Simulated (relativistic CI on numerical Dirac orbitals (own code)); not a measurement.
## One change at a time: Lr36+

Base calculation: Dirac-Coulomb-Breit CI, KLI orbitals optimised for each configuration, model QED, unscaled Slater integrals.

Configurations in the expansion (outside the closed core [Kr] 4d10): 4f¹⁴5s²5p⁵, 4f¹⁴5s5p⁶, 4f¹⁴5s²5p⁴5d, 4f¹⁴5s²5p⁴5f, 4f¹⁴5s5p⁵5d, 4f¹⁴5s²5p⁴5g, 4f¹⁴5s5p⁵5f, 4f¹³5s²5p⁶, 4f¹⁴5p⁶5d, 4f¹⁴5s²5p³5d5f, 4f¹⁴5s²5p⁴6s, 4f¹⁴5s5p⁵5g, 4f¹⁴5s5p⁴5d², 4f¹⁴5s²5p⁴6p, 4f¹⁴5p⁶5f, 4f¹⁴5p⁶6s, 4f¹⁴5s²5p³5f6s, 4f¹⁴5s5p⁴5d6s, 4f¹³5s²5p⁵5d, 4f¹⁴5s5p⁵6s, 4f¹⁴5s²5p⁴6d, 4f¹⁴5p⁶5g, 4f¹⁴5s²5p³5f5g, 4f¹⁴5s5p⁴5d5g, 4f¹⁴5p⁵5d², 4f¹⁴5p⁴5d³, 4f¹⁴5p⁴5d²5f, 4f¹⁴5p⁴5d²5g, 4f¹⁴5s²5p³5d6s, 4f¹⁴5s²5p²5d²6s, 4f¹⁴5s²5p²5d5f6s, 4f¹⁴5s5p³5d²6s, 4f¹⁴5s²5p²5d5g6s, 4f¹⁴5s5p³5d5f6s, 4f¹⁴5s²5p³6s², 4f¹⁴5s²5p²5d6s², 4f¹⁴5s²5p²5f6s², 4f¹⁴5s5p³5d6s², 4f¹⁴5s²5p²5g6s², 4f¹⁴5s5p³5f6s². Double excitations out of closed p, d and f shells are left out; levels of such configurations are missing from the list, as are those of other unlisted configurations, and high levels can miss mixing partners. These lack a partner that the ground configuration has and come out too high: 4f¹³5s²5p⁶, 4f¹⁴5s²5p⁴6s, 4f¹⁴5s²5p⁴6p, 4f¹³5s²5p⁵5d, 4f¹⁴5s²5p⁴6d.

Variants: (1) non-relativistic limit. Shifts of the energy above 4f¹⁴5s²5p⁵ ²P°3/2, in eV, for the lowest level and the first level of each name with at least 55 % of one term (blank where a level changes its place among those of its configuration and J or its character, or is not in the variant):

```csv
Level,Base,Δ(1)
4f¹⁴5s²5p⁵ ²P°3/2,0.000,0.000
4f¹⁴5s²5p⁴5d ²D3/2,143.128,
4f¹⁴5s²5p⁵ ²P°1/2,146.195,-146.195
4f¹⁴5s²5p⁴5d ⁴F9/2,159.136,-35.823
4f¹⁴5s²5p⁴5d ²P1/2,162.007,-38.378
4f¹⁴5s5p⁶ ²S1/2,240.922,-169.335
4f¹⁴5s²5p⁴5d ⁴D1/2,274.614,
4f¹⁴5s²5p⁴5d ²G7/2,282.153,
4f¹⁴5s²5p⁴5d ²G9/2,306.952,-178.909
4f¹⁴5s²5p⁴5f ⁴D°1/2,338.832,-31.684
4f¹⁴5s²5p⁴5f ⁴G°11/2,345.278,-41.521
4f¹⁴5s5p⁵5d ⁴P°1/2,372.971,-175.127
4f¹⁴5s5p⁵5d ⁴P°3/2,377.396,-179.552
4f¹⁴5s5p⁵5d ²P°1/2,390.970,
```

At this charge energies of transitions that change n are usually good to better than 1 %, and those within a shell (Δn = 0) to a few per cent.

Ionisation energy from the two ground configurations alone: base 1313.54 eV. The NIST ASD value (theoretical) is 1320 eV.

LS names give the leading component of a level, which can be under half, so a name can repeat, a term be missing and a line seem to break the LS rules.

Of two timed runs behind this, the shorter needed 9.7 s of wall time and the longer 12 s, on one thread of Arm Neoverse V1. The hosts were shared with other jobs, which can slow a run.
